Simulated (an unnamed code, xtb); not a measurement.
## Relative energy of two structures of CH4BF3O

Structure a: a singlet given by its coordinates. Structure b: `[OH2+][B-](F)(F)CF`, a singlet. Both are gas-phase species (loosely bound parts included), relaxed with PBE0-D4/def2-SVP; the shapes shown needn't be the lowest conformers.

a (Å):

```xyz
10

C    -0.5220    0.1689   -1.2654
B     2.0593    0.9781   -1.9470
F    -1.5639    0.4632   -0.4620
F     2.1915    2.1773   -2.5508
F     1.8250   -0.0597   -2.7804
O     0.3634    1.2537   -1.2910
H     0.0466   -0.6781   -0.8565
H    -0.8990   -0.0604   -2.2751
H     0.0049    1.9984   -1.7977
H     2.6680    0.7622   -0.9255
```

Close contacts (Å): C1–F3 1.35, C1–O6 1.40, B2–F4 1.35, B2–F5 1.35, B2–O6 1.84, C1–H7 1.10, C1–H8 1.10, B2–H10 1.21, O6–H9 0.97.

b (Å):

```xyz
10

C     1.7972   -2.3969   -0.0488
B     1.4845   -0.8175   -0.1415
F     2.2621    0.0015    0.6046
F     1.2055   -0.3319   -1.3929
F     0.5699   -3.0931   -0.1903
O    -0.0412   -0.7839    0.5723
H    -0.3413   -1.7004    0.3831
H    -0.5872   -0.1866    0.0401
H     2.4635   -2.7383   -0.8559
H     2.2310   -2.7001    0.9172
```

**Question.** Which of the two would you expect CCSD(T)/def2-SVP + ΔMP2/def2-TZVPP electronic energies to favour?

**Answer.** Structure b; the calculation gives E(b) − E(a) = −14.3 kcal/mol.

The same difference at several levels:

```json
{"level": "GFN2-xTB", "geometry": "GFN2-xTB", "E(b) − E(a) (kcal/mol)": "+3.9", "departure from the last row (kcal/mol)": "+18.2", "job, with rough time for the two": "optimisation"}
{"level": "HF/STO-3G", "geometry": "GFN2-xTB", "E(b) − E(a) (kcal/mol)": "−5.8", "departure from the last row (kcal/mol)": "+8.5", "job, with rough time for the two": "single point, 0.28 s"}
{"level": "r2SCAN-D4/def2-SVP", "geometry": "GFN2-xTB", "E(b) − E(a) (kcal/mol)": "−15.2", "departure from the last row (kcal/mol)": "−0.9", "job, with rough time for the two": "single point, 4.1 s"}
{"level": "PBE0-D4/def2-SVP", "geometry": "PBE0-D4/def2-SVP", "E(b) − E(a) (kcal/mol)": "−16.0", "departure from the last row (kcal/mol)": "−1.7", "job, with rough time for the two": "optimisation, 71 s"}
{"level": "HF/def2-SVP", "geometry": "PBE0-D4/def2-SVP", "E(b) − E(a) (kcal/mol)": "−10.3", "departure from the last row (kcal/mol)": "+4.0", "job, with rough time for the two": "part of the CCSD(T) run"}
{"level": "MP2/def2-SVP", "geometry": "PBE0-D4/def2-SVP", "E(b) − E(a) (kcal/mol)": "−15.1", "departure from the last row (kcal/mol)": "−0.8", "job, with rough time for the two": "part of the CCSD(T) run"}
{"level": "CCSD(T)/def2-SVP", "geometry": "PBE0-D4/def2-SVP", "E(b) − E(a) (kcal/mol)": "−14.3", "departure from the last row (kcal/mol)": "0.0", "job, with rough time for the two": "single point"}
{"level": "CCSD(T)/def2-SVP + ΔMP2/def2-TZVPP", "geometry": "PBE0-D4/def2-SVP", "E(b) − E(a) (kcal/mol)": "−14.3", "departure from the last row (kcal/mol)": "", "job, with rough time for the two": "single point, 47 s"}
```

GFN2-xTB puts the two in the other order. The largest departure from CCSD(T)/def2-SVP + ΔMP2/def2-TZVPP is that of GFN2-xTB, 18.2 kcal/mol. The last row adds to CCSD(T) the change of the MP2 difference between the two basis sets, here 0.0 kcal/mol.

With harmonic frequencies from PBE0-D4/def2-SVP (ideal gas, rigid rotor, one conformer each, 298.15 K, 1 atm): on the last row, ΔE + ΔZPE = −13.9 kcal/mol. A mode under 50 cm⁻¹ makes harmonic enthalpies and free energies unreliable, so none is given.

The correlated steps freeze 6 core orbitals. Codes used: unnamed code, xtb 6.7.1; the last row on 2 threads of Arm Neoverse V2 on a shared host.
